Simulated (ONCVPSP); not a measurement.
**Fr (Z = 87): variants of one ONCV potential**

Base potential:

Fr, optimised norm-conserving Vanderbilt (ONCV), made with ONCVPSP 4.0.1 (LDA (Perdew-Zunger), scalar-relativistic). Core [Xe] 4f14 5d10, reference 6s2 6p6 7s1. Waves: 6s+7s: rc 2.65 bohr, ncon 4, nbas 8, qcut 4.9 1/bohr, 2 projectors; 6p: rc 2.95 bohr, ncon 3, nbas 6, qcut 5.7 1/bohr, 1 projector; d scattering state at 0.28 Ha: rc 2.90 bohr, ncon 4, nbas 8, qcut 3 1/bohr, 1 projector. Local part: polynomial inside 2.30 bohr (lpopt 5, dvloc0 6 Ha). Core correction: Teter function fitted to the true core (icmod 2), fcfact 0.7.

In the d channel the program set the typed energies aside and used 0.050 Ha.

Cutoffs, loose and tight: the cutoffs (Ha) at which the residual kinetic energy of the hardest occupied pseudo-wave falls to 1 and 0.1 mHa per electron. They do not see the model core or the augmentation charge, which bear on the density cutoff. Test errors are all-electron minus pseudo excitation energies from the reference, over the configurations 6s2 6p6 7s0; 6s2 6p6 7s0.5; 6s2 6p6 7s0 7p1; 6s1 6p6 7s1. A dash means not determined; rows that change the core or the reference have their own tests.

```tsv
change	outcome	cutoff, loose	cutoff, tight	bound ghosts	GHOST(+) flags above zero	largest test error (meV)
base	generated, projector energies reset by the program	7.8 Ha	9.3 Ha	none	s	-89
d: rc 2.64	generated	7.8 Ha	9.3 Ha	none	s	-89
d: rc 3.66	generated, projector energies reset by the program	7.8 Ha	9.3 Ha	none	s	-89
local potential polynomial inside 2.30 bohr (lpopt 5, dvloc0 8 Ha)	generated, projector energies reset by the program	7.8 Ha	9.3 Ha	none	none	-97
p: qcut 4.9	generated, projector energies reset by the program	7.8 Ha	9.3 Ha	none	s	-78
s: nproj 3	generated, projector energies reset by the program	7.8 Ha	9.3 Ha	none	s	-89
```

(1) What comes out with this change to the base: core correction Teter function, fcfact 2.75, rcfact 1.05?

Answers

(1) outcome: generated, projector energies reset by the program; cutoff, loose: 7.8 Ha; cutoff, tight: 9.3 Ha; bound ghosts: none; GHOST(+) flags above zero: s; largest test error (meV): -63.

Cost: 7 timed runs behind this needed 5.5 to 6.7 s of wall time each (median 6.3 s), on one thread (processor not recorded).
